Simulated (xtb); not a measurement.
Intended: C6H5CuO (SMILES [O+]#[C-]->[Cu+].c1cc[cH-]c1), singlet, geometry from GFN2-xTB (such geometries of metal compounds can be far from the true shape), GFN2-xTB with ALPB(water) in xtb.

The xtb input:
```
$ xtb mol.xyz --gfn 2 --chrg 1 --uhf 0 --alpb water --json

# file mol.xyz
13

Cu     0.18570993     0.08131519     0.31045826
C     -1.69158748    -0.52365510    -0.52738324
C     -0.70150524    -1.47033567    -0.87167620
C      0.28648960    -0.81046375    -1.63550854
C     -0.09297826     0.54404009    -1.76328993
C     -1.31549713     0.72129759    -1.07843083
H     -2.61114127    -0.73229888    -0.00827553
H     -0.73605161    -2.52519129    -0.66032254
H      1.13508477    -1.27547793    -2.10692370
H      0.41642099     1.28977982    -2.34892538
H     -1.89887404     1.62548294    -1.05188948
O      1.63071372     0.71402643     2.72612537
C      1.05895574     0.46367574     1.77029609
```

It wrote (shortened):

```
   ID    Z sym.   atoms
    1   29 Cu     1
    2    6 C      2-6, 13
    3    1 H      7-11
    4    8 O      12

           -------------------------------------------------
          |                Calculation Setup                |
           -------------------------------------------------

molecular fragmentation (1/2 indicates fragments):
1111111111122
# atoms in fragment 1/2:    11     2
 fragment masses (1/2) :      128.64       28.01
CMA distance (Bohr)    :   6.229
constraining FC (au)   :  0.0500

           -------------------------------------------------
          |                 G F N 2 - x T B                 |
           -------------------------------------------------

      * Solvation model:               ALPB
        Solvent                        water
        Parameter file                 internal GFN2-xTB/ALPB
        Dielectric constant                8.0200E+01
        Reference state                gsolv [1 M gas/solution]
        Free energy shift                  1.0808E-03 Eh       6.7819E-01 kcal/mol
        Temperature                        2.9815E+02 K
        Density                            1.0000E+00 kg/L
        Solvent mass                       1.8000E+01 g/mol
        Interaction kernel             P16
        Born radius scaling (c1)           1.4744E+00
        Born radii integrator          GBOBC
        Born offset                        0.0000E+00 a0       0.0000E+00 AA
        H-bond correction              true
        Ion screening                  false
        Surface tension                    1.0000E-05 Eh       1.5569E+01 dyn/cm
        Grid points                               230 per atom

          ...................................................
          :                      SETUP                      :
          :.................................................:
          :  # basis functions                  43          :
          :  # atomic orbitals                  42          :
          :  # shells                           22          :
          :  # electrons                        45          :
          :  max. iterations                   250          :
          :  Hamiltonian                  GFN2-xTB          :
          :  restarted?                      false          :
          :  GBSA solvation                   true          :
          :  PC potential                    false          :
          :  electronic temp.          300.0000000     K    :
[...]
         :: total energy             -22.868676147907 Eh    ::
[...]

Wiberg/Mayer (AO) data.
largest (>0.10) Wiberg bond orders for each atom

 ---------------------------------------------------------------------------
     #   Z sym  total        # sym  WBO       # sym  WBO       # sym  WBO
 ---------------------------------------------------------------------------
     1  29 Cu   1.751 --    13 C    0.834     2 C    0.155     3 C    0.155
                             6 C    0.155     4 C    0.155     5 C    0.155
                            12 O    0.124
     2   6 C    3.783 --     3 C    1.275     6 C    1.275     7 H    0.958
                             1 Cu   0.155
     3   6 C    3.783 --     2 C    1.275     4 C    1.275     8 H    0.958
                             1 Cu   0.155
     4   6 C    3.783 --     3 C    1.275     5 C    1.275     9 H    0.958
                             1 Cu   0.155
     5   6 C    3.783 --     6 C    1.275     4 C    1.275    10 H    0.958
                             1 Cu   0.155
     6   6 C    3.783 --     5 C    1.275     2 C    1.275    11 H    0.958
                             1 Cu   0.155
     7   1 H    0.987 --     2 C    0.958
     8   1 H    0.987 --     3 C    0.958
     9   1 H    0.987 --     4 C    0.958
    10   1 H    0.987 --     5 C    0.958
    11   1 H    0.987 --     6 C    0.958
    12   8 O    2.648 --    13 C    2.500     1 Cu   0.124
    13   6 C    3.447 --    12 O    2.500     1 Cu   0.834
 ---------------------------------------------------------------------------

Topologies differ in total number of bonds
Writing topology from bond orders to xtbtopo.mol

molecular dipole:
                 x           y           z       tot (Debye)
 q only:        0.003       0.001       0.006
   full:       -0.131      -0.057      -0.219       0.665
molecular quadrupole (traceless):
                xx          xy          yy          xz          yz          zz
 q only:       -0.188       0.252      -0.656       0.963       0.423       0.844
  q+dip:        0.024      -0.030       0.078      -0.116      -0.050      -0.102
   full:       -0.116       0.156      -0.405       0.595       0.261       0.521

           -------------------------------------------------
          | TOTAL ENERGY              -22.868676147907 Eh   |
          | GRADIENT NORM               0.087267850502 Eh/α |
          | HOMO-LUMO GAP               2.381403625549 eV   |
           -------------------------------------------------

normal termination of xtb
```

Problem. Diagnose this run.

Solution. The charge was typed as 1. The run ends without an error, but with the wrong result: -22.86868 Eh against -23.25702 Eh for the correct input (243.7 kcal/mol). Signs: gap 2.38 eV in place of 1.95 eV; gradient norm 0.087 Eh/bohr in place of 0.009 Eh/bohr. Mend: --chrg 0.
```diff
-$ xtb mol.xyz --gfn 2 --chrg 1 --uhf 0 --alpb water --json
+$ xtb mol.xyz --gfn 2 --chrg 0 --uhf 0 --alpb water --json
```
